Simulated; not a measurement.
Values are calculated unless marked as measured or tabulated.
Species: Cu. Configuration: [Ar] 3d10 4s1.

Code: a radial shooting solver on a logarithmic mesh with Libxc functionals. Model: Dirac Kohn-Sham, BLYP, spin-unpolarised, spherical densities, point nucleus.

Energy parts (eV):
part                       energy
total                  -45041.966
kinetic                 45825.337
electron-nucleus      -108559.256
Hartree                 19540.846
exchange-correlation    -1848.893

Orbitals (lengths in bohr, moments of r in powers of bohr):
| orbital | occ. | eigenvalue (eV) | <1/r> | <r> | <r^2> | <r^4> |
|---|---|---|---|---|---|---|
| 1s1/2 | 2 | -8851.558 | 29.16 | 0.05213 | 0.003655 | 0.00003437 |
| 2s1/2 | 2 | -1062.335 | 6.358 | 0.2350 | 0.06523 | 0.007407 |
| 2p1/2 | 2 | -930.8677 | 6.315 | 0.2041 | 0.05122 | 0.005327 |
| 2p3/2 | 4 | -910.3519 | 6.174 | 0.2074 | 0.05277 | 0.005622 |
| 3s1/2 | 2 | -114.4661 | 2.004 | 0.7118 | 0.5864 | 0.5647 |
| 3p1/2 | 2 | -73.7451 | 1.869 | 0.7420 | 0.6522 | 0.7637 |
| 3p3/2 | 4 | -71.1542 | 1.835 | 0.7529 | 0.6716 | 0.8111 |
| 3d3/2 | 4 | -5.1724 | 1.375 | 1.042 | 1.558 | 9.293 |
| 3d5/2 | 6 | -4.9019 | 1.363 | 1.055 | 1.605 | 10.02 |
| 4s1/2 | 1 | -4.6509 | 0.4463 | 2.929 | 10.16 | 192.2 |

The highest occupied level is 4s1/2 at -4.651 eV. For comparison, the ionisation energy in NIST's Atomic Spectra Database is 7.726 eV (measured). In exact Kohn-Sham theory the highest level is minus the ionisation energy, but local and semilocal functionals leave it too shallow, through self-interaction and a potential that decays too fast; potentials with the right tail come closer.

Beside tabulated values, note that spin-unpolarised runs miss the spin-polarisation part of the exchange energy of open shells.

Cost: the calculation behind this took 0.12 s on one thread (processor not recorded).
